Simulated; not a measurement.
Reactions of C2H7BZn (`[BH2][Zn][CH2]C`).

Isolated molecules relaxed with PBE0-D4/def2-TZVP; ΔE leaves out vibrations. CCSD(T)/CBS adds triple-zeta CCSD(T) − MP2 to the extrapolated MP2 energy (def2 sets, frozen cores). This one scheme is used for every species. Double bonds are as drawn, so ΔE can hold a change between cis and trans. For Ge outer-core shells are correlated without core-valence functions, which leaves a few kJ/mol of doubt a bond. Scalar relativity is left out up to krypton. One conformer a species, not always the lowest.

Question: Order these by ΔE at CCSD(T)/CBS, lowest first. (Best estimate.)
A. `[BH2][Zn][CH2]C` + `CB(N)N` → `BNB(C)N` + `C[CH2][ZnH]`
B. `[BH2][Zn][CH2]C` + `C=C[NH][GeH3]` → `BC(=C)[NH][GeH3]` + `C[CH2][ZnH]`
C. `[BH2][Zn][CH2]C` + `C[NH][GeH3]` → `B[N](C)[GeH3]` + `C[CH2][ZnH]`
D. `[BH2][Zn][CH2]C` + `N=C(O)Cl` → `BOC(=N)Cl` + `C[CH2][ZnH]`
E. `[BH2][Zn][CH2]C` + `C/C(Cl)=C\Cl` → `B/C(C)=C/Cl` + `C[CH2][Zn][Cl]`
F. `[BH2][Zn][CH2]C` + `CNCOC` → `BNCOC` + `C[CH2][Zn][CH3]`
G. `[BH2][Zn][CH2]C` + `CC[SiH](O)F` → diethylzinc + `B[SiH](O)F`
H. `[BH2][Zn][CH2]C` + `FCCl` → `C[CH2][Zn][F]` + `BCCl`

Answer: E (-270.0 kJ/mol), F (-230.6 kJ/mol), H (-208.4 kJ/mol), C (-183.1 kJ/mol), A (-157.7 kJ/mol), D (-126.1 kJ/mol), B (-51.8 kJ/mol), G (+37.1 kJ/mol).

Largest T1 diagnostic: 0.015, for `C[CH2][Zn][F]`.

Wall-clock times of runs on species here: PBE0-D4/def2-TZVP vibrational analysis (17 runs), 9.5 s to 3.9 min each. They ran on 2 to 4 threads of various AMD EPYC and Arm Neoverse processors (where recorded), plus one NVIDIA H100 GPU for 3 of the runs. Some shared hosts and GPUs; development build.
